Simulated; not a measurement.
In, configuration [Kr] 4d10 5s2 5p1. All-electron calculation, scalar-relativistic Kohn-Sham, revPBE, spin-polarised, spherical densities, point nucleus; open shells are filled with parallel spins first (spin-orbit coupling, left out, can overturn this in heavy ions). Program: a radial shooting solver on a logarithmic mesh with Libxc functionals.

Local quantities along the radius. ELF = 1/(1 + alpha^2) is the electron localisation function; alpha = (tau - tau_W)/tau_unif compares the Pauli kinetic energy density with that of the uniform gas (summed over spins); r v_xc is r times the local exchange-correlation potential of spin up (hartree bohr); s = |grad rho|/(2 (3 pi^2)^(1/3) rho^(4/3)) is the reduced gradient; 4 pi r^2 rho is in e/bohr. tau is taken from the large components.

r (bohr)	ELF	alpha	r v_xc	s	4 pi r^2 rho
0.002932	0.999	0.02608	-0.1656	0.5318	8.967
0.003973	0.999	0.02967	-0.2014	0.5113	14.28
0.005385	0.999	0.03587	-0.2461	0.5059	21.93
0.007239	0.998	0.04643	-0.2978	0.5153	31.79
0.009811	0.996	0.06669	-0.3575	0.5412	43.65
0.01319	0.989	0.1070	-0.4177	0.5847	54.75
0.01788	0.961	0.2018	-0.4736	0.6491	62.07
0.02404	0.843	0.4324	-0.5123	0.7160	62.26
0.03257	0.516	0.9689	-0.5308	0.7125	56.92
0.0438	0.315	1.473	-0.5503	0.5155	54.65
0.05936	0.462	1.079	-0.6652	0.2988	63.93
0.08044	0.720	0.6229	-0.8231	0.3250	78.21
0.1082	0.722	0.6199	-0.8980	0.4687	77.07
0.1466	0.405	1.212	-0.8693	0.5163	60.03
0.1971	0.367	1.312	-0.9360	0.2576	56.32
0.2671	0.706	0.6446	-1.167	0.2762	65.60
0.3591	0.735	0.6004	-1.186	0.5422	51.46
0.4866	0.260	1.687	-0.9412	0.7200	24.42
0.6543	0.382	1.272	-1.039	0.2145	19.84
0.8867	0.761	0.5603	-1.243	0.3688	21.40
1.202	0.632	0.7639	-1.155	0.6683	13.14
1.616	0.337	1.402	-0.9433	0.9149	5.581
2.19	0.278	1.612	-0.8238	0.9705	2.379
2.944	0.482	1.037	-0.7990	1.123	1.170
3.99	0.527	0.9479	-0.6764	1.671	0.4755
5.364	0.261	1.681	-0.4854	2.753	0.1414
7.27	0.063	3.856	-0.4082	5.027	0.02848
9.775	0.008	11.34	-0.3406	11.44	0.003720
13.25	0.000	64.69	-0.1605	37.73	0.0001899

On this mesh the ELF has minima near r = 0.044, 0.17, 0.57, 1.9 bohr, which separate the shells, and maxima near 0.093 (0.76), 0.31 (0.77), 0.89 (0.76), 3.4 (0.55).

Time and hardware: the run behind this took 0.27 s (wall time) on one thread (processor not recorded).
